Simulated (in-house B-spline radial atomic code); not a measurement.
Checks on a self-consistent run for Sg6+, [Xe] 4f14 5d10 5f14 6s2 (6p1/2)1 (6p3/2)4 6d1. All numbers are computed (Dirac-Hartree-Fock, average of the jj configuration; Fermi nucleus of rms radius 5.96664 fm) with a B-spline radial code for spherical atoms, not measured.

```tsv
orbital	q	ε (Eh)	<1/r>	<r²>	small-component weight
1s1/2	2	-6106.66741	162.551	0.000170396	0.17902
2s1/2	2	-1218.65191	42.6803	0.00244475	0.043542
2p1/2	2	-1181.20022	42.8609	0.00161813	0.043922
2p3/2	4	-888.04843	26.9015	0.00276665	0.034523
3s1/2	2	-326.86399	15.1742	0.0159896	0.015229
3p1/2	2	-309.45177	15.1235	0.0141229	0.015242
3p3/2	4	-238.92670	10.8921	0.0200784	0.012485
3d3/2	4	-212.28861	10.7723	0.0148329	0.012341
3d5/2	6	-199.51015	10.0666	0.0163696	0.01172
4s1/2	2	-94.08350	6.47381	0.0722999	0.0057987
4p1/2	2	-85.78983	6.37387	0.0708197	0.0057081
4p3/2	4	-65.95842	4.96593	0.0948426	0.004708
4d3/2	4	-53.07008	4.78795	0.0912026	0.004466
4d5/2	6	-49.67332	4.53745	0.0983441	0.0042334
4f5/2	6	-32.73242	4.30357	0.0862459	0.0038641
4f7/2	8	-31.76972	4.21014	0.0894314	0.0037675
5s1/2	2	-25.60153	2.9319	0.29114	0.0020483
5p1/2	2	-21.96796	2.81727	0.307672	0.0019364
5p3/2	4	-16.63712	2.29143	0.407661	0.001558
5d3/2	4	-11.28596	2.07725	0.476965	0.0013249
5d5/2	6	-10.49717	1.97295	0.517766	0.0012329
5f5/2	6	-4.26942	1.56661	0.802216	0.00081922
5f7/2	8	-4.13742	1.52253	0.8457	0.00078062
6s1/2	2	-6.45662	1.2729	1.29841	0.00056048
6p1/2	1	-5.24145	1.1805	1.48981	0.00049689
6p3/2	4	-4.10796	0.953282	2.07068	0.00035264
6d3/2	0.4	-2.65827	0.74553	3.25165	0.00021961
6d5/2	0.6	-2.61108	0.720989	3.44671	0.00020944
```

Electron-electron repulsion V_ee = 13924.6348 hartree.

(1) What total energy follows from the eigenvalues?

(2) Does the Dirac virial theorem hold?

(3) What diamagnetic shielding (Lamb formula) and susceptibility (Langevin formula) do the radii give?

## Answers

(1) The eigenvalues count the repulsion twice, so E = Σqε - V_ee = -26789.986 - 13924.635 = -40714.621 hartree; the run printed -40714.621.

(2) For a point nucleus E = -2c²Σq·w, with w the small-component weight. Here Σq·w = 1.0814 and c = 137.0360, so the ratio E/(-2c²Σq·w) is 1.002495; the finite nucleus accounts for the departure from 1.

(3) σ = (α²/3)Σq<1/r> = 1033.54/(3·137.036²) = 18346 ppm, and χ = -0.79199×10⁻⁶·Σq<r²> = -30.36×10⁻⁶ cm³/mol with Σq<r²> = 38.331 bohr². Both are non-relativistic formulas without the paramagnetism of open shells; for so heavy an element the full relativistic shielding is larger by tens of per cent and can be twice as large.

Run time: the calculation behind this took 1.7 s of wall time on one thread (processor not recorded).
